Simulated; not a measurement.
Ga(OMe)3 (C₃H₉GaO₃), relaxed as a singlet with RKS PBE-D4/def2-SVP, starting from the GFN2-xTB geometry. Force threshold 0.02 eV/Å.

Start:

Cartesian coordinates in Å:
```
Ga 0.000 -0.004 0.000
O -1.003 0.143 1.446
C -0.814 -0.403 2.741
H 0.096 -1.002 2.812
H -1.674 -1.035 2.978
H -0.755 0.419 3.459
O -0.487 0.801 -1.496
C -1.625 1.602 -1.763
H -2.263 1.727 -0.886
H -2.206 1.127 -2.559
H -1.284 2.585 -2.097
O 1.488 -0.957 0.046
C 2.440 -1.197 -0.977
H 2.532 -2.278 -1.113
H 3.402 -0.784 -0.662
H 2.154 -0.743 -1.928
```

| step | energy (eV) | largest force component (eV/Å) | SCF passes |
| --- | --- | --- | --- |
| 1 | -61745.3285 | 0.971 | 18 |
| 2 | -61745.4292 | 0.446 | 20 |
| 3 | -61745.4669 | 0.085 | 19 |
| 4 | -61745.4710 | 0.140 | 19 |
| 5 | -61745.4725 | 0.009 | 22 |

Force components are those of the run's own axes.

End:

```csv
atom,x (Å),y (Å),z (Å)
Ga1,0.0005,-0.0007,0.0001
O2,-1.0875,0.2107,1.4067
C3,-0.8118,-0.3802,2.6664
H4,0.1263,-0.9792,2.6877
H5,-1.6489,-1.0526,2.9623
H6,-0.7261,0.4097,3.4469
O7,-0.3994,0.7731,-1.5647
C8,-1.5685,1.5577,-1.7377
H9,-2.1878,1.6527,-0.8175
H10,-2.2105,1.1149,-2.5328
H11,-1.2911,2.5851,-2.0660
O12,1.4862,-0.9885,0.1563
C13,2.3803,-1.1771,-0.9287
H14,2.5084,-2.2651,-1.1284
H15,3.3829,-0.7637,-0.6748
H16,2.0470,-0.6965,-1.8759
```

By distances, no bond broke or formed. The bond that changes most is Ga1–O2, from 1.77 to 1.79 Å (atoms count from 1).

No frequencies were taken in this run, so the end may be a saddle point.

Run time 8 s (4 threads of Arm Neoverse V2 on a shared host).
